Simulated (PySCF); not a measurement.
# Vertical excitation energies

Species: (EtZn-mu-NMe2)2, C8H22N2Zn2 (singlet state).
Cartesian coordinates in Å at the PBE0-D3(BJ)/def2-SVP level; atoms count from 1:
```xyz
34
C8H22N2Zn2 angstrom
Zn     0.8667    0.0357    1.1787
C      1.9339    0.5208    2.7713
C      1.4071    1.7374    3.5324
N     -0.7348   -1.2010    0.8594
C     -1.8875   -0.8886    1.6833
C     -0.3945   -2.6066    0.9820
Zn    -0.8662   -0.5492   -1.0636
C     -2.0645   -0.7600   -2.6193
C     -1.7240    0.1555   -3.7929
N      0.8319    0.5673   -0.7907
C      1.9691    0.0677   -1.5400
C      0.6554    1.9873   -1.0289
H      1.9751   -0.3528    3.4458
H      2.9766    0.7018    2.4554
H      0.3789    1.5832    3.9008
H      1.3841    2.6423    2.9021
H      2.0234    1.9862    4.4156
H     -1.7024   -1.0978    2.7563
H     -2.1533    0.1791    1.6019
H     -2.7838   -1.4716    1.3901
H      0.4836   -2.8564    0.3617
H     -1.2220   -3.2696    0.6574
H     -0.1479   -2.8877    2.0259
H     -3.1065   -0.5907   -2.2932
H     -2.0375   -1.8166   -2.9424
H     -1.7900    1.2215   -3.5175
H     -2.3952    0.0118   -4.6594
H     -0.6966   -0.0074   -4.1596
H      2.9145    0.5757   -1.2597
H      2.1170   -1.0119   -1.3626
H      1.8442    0.2043   -2.6335
H      0.4821    2.2132   -2.1003
H      1.5382    2.5795   -0.7129
H     -0.2130    2.3764   -0.4704
```

Computed with TDDFT CAM-B3LYP/def2-SVPD, vertical, gas phase, core orbitals frozen in the response (PySCF 2.14.0, density-fitted response routines).

```
state  E (eV)  E (hartree)       f  |μ| (D)   main configurations (H = HOMO, L = LUMO)
   S1    4.75       0.1744  0.0002     0.11                                  H→L (91%)
   S2    5.21       0.1913  0.0002     0.10                                H-1→L (93%)
   S3    5.27       0.1936   0.107     2.31                                H→L+1 (87%)
   S4    5.48       0.2015   0.023     1.06      H→L+3 (38%), H-2→L (30%), H→L+4 (22%)
   S5    5.56       0.2042  0.0018     0.29                 H-1→L+1 (72%), H→L+4 (12%)
   S6    5.84       0.2146  0.0008     0.19                 H→L+2 (66%), H-2→L+1 (22%)
   S7    6.14       0.2257  0.0039     0.41    H→L+4 (43%), H→L+3 (24%), H-1→L+1 (14%)
   S8    6.20       0.2278  0.0014     0.24  H-3→L (42%), H-1→L+3 (26%), H-1→L+4 (15%)
   S9    6.39       0.2348  0.0068     0.53  H-3→L (45%), H-1→L+3 (18%), H-1→L+4 (10%)
  S10    6.42       0.2358   0.060     1.57  H→L+5 (30%), H-1→L+4 (19%), H-1→L+3 (15%)
  S11    6.47       0.2378   0.022     0.94  H-1→L+4 (29%), H-2→L+2 (16%), H-2→L (12%)
  S12    6.47       0.2379   0.016     0.82       H-2→L (32%), H→L+5 (27%), H→L+3 (8%)
  S13    6.59       0.2421   0.121     2.20  H→L+6 (41%), H-1→L+2 (24%), H-1→L+3 (14%)
  S14    6.77       0.2489  0.0015     0.24                 H-2→L+1 (63%), H→L+2 (18%)
  S15    6.80       0.2499  0.0027     0.32  H-1→L+2 (37%), H→L+6 (19%), H-2→L+4 (12%)
```

Triplets, Tamm–Dancoff:

```csv
state,E (eV),λ (nm),"main configurations (H = HOMO, L = LUMO)"
T1,4.62,268.1,H→L (88%)
T2,4.88,254.2,H→L+1 (77%)
T3,5.14,241.1,H-1→L (84%)
T4,5.21,237.9,"H-2→L (32%), H→L+3 (26%), H→L+4 (17%)"
```

The lowest singlet comes at 261 nm (458 kJ/mol) in the ultraviolet; it is dark (f under 0.0005); its leading configuration is HOMO→LUMO (91%). The most intense listed level is S13 at 6.59 eV (188 nm, f = 0.121), 1.84 eV above S1. S11/S12 lie within about 0.01 eV of each other. For S1 the Löwdin share of zinc is at most 24% in HOMO and 50% in LUMO. The oscillator strengths of these states sum to 0.368; summed over the whole spectrum of an exact calculation they would give the number of electrons, 144 (Thomas–Reiche–Kuhn). Weighted by f, the mean energy of these states is 6.08 eV. Of the 15 states listed, 6 reach f = 0.01 and 2 stay under 0.0005. The window holds the lowest 15 singlets.

Timing: the TDDFT CAM-B3LYP/def2-SVPD run behind this (34 atoms in its input) needed 4.6 min on 2 threads of Intel Xeon 6975P-C, with a peak memory of 4.6 GiB. The host was shared, so the time is rough.
